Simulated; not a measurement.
`NB(O)[SiH](F)F`. The species carries charge 0 and has multiplicity 1.

```xyz
10

N     1.4049   -0.6807    0.0544
B     0.4062    0.2430   -0.2886
O     0.6153    1.3233   -1.0982
Si   -1.4595   -0.0263    0.4511
F    -2.5294   -0.1866   -0.7221
F    -1.9242    1.2293    1.3197
H     1.2280   -1.4686    0.6527
H     2.3605   -0.6328   -0.2627
H     1.5119    1.4205   -1.4316
H    -1.6137   -1.2211    1.3253
```

What are the harmonic wavenumbers in cm⁻¹ at PBE0-D4/def2-TZVP (finite differences of forces, unscaled)? (An estimate is asked.)

Computed: 29, 127, 132, 253, 342, 404, 461, 475, 503, 560, 626, 826, 834, 883, 897, 934, 998, 1295, 1412, 1641, 2201, 3602, 3708, 3852.

Is this a minimum?

Yes, all 24 modes are real.

Give the ideal-gas thermochemistry at 298.15 K and 1 bar (rigid rotor, harmonic oscillator; point group Cs, symmetry number 1).

Zero-point energy 161.5 kJ/mol; H(298) − E = 184.0 kJ/mol; entropy 365.8 J/(mol·K), of which translation 167.6, rotation 116.0, vibration 82.2; G(298) − E = 74.9 kJ/mol. Modes under 100 cm⁻¹ are hindered rotations or soft bends, so the harmonic entropy is rough.

Wall times of runs on this molecule (10 atoms): PBE0-D4/def2-TZVP relaxation, 24 s; PBE0-D4/def2-TZVP vibrational analysis, 78 s. They ran on 4 threads of Intel Xeon 6975P-C. The hosts were shared with other jobs. The program was a development build.
